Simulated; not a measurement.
The americium ion Am4+, configuration [Rn] 5f5. Calculated with a radial shooting solver on a logarithmic mesh with Libxc functionals: scalar-relativistic Kohn-Sham, BLYP, spin-polarised, spherical densities, finite nucleus; open shells are filled with parallel spins first (spin-orbit coupling, left out, can overturn this in heavy ions); Fermi nuclear charge, rms radius 5.9048 fm.

X-ray form factor f0, the Fourier transform of the density (f0(0) = 91):

sin(theta)/lambda (1/angstrom)  f0 (electrons)
0.05                                    90.154
0.1                                     87.760
0.15                                    84.201
0.2                                     79.966
0.25                                    75.512
0.3                                     71.172
0.4                                     63.464
0.5                                     57.150
0.6                                     51.878
0.8                                     43.376
1                                       36.863
1.25                                    30.612
1.5                                     25.630
2                                       18.530

Run time: the run behind this needed 0.36 s on one thread (processor not recorded).
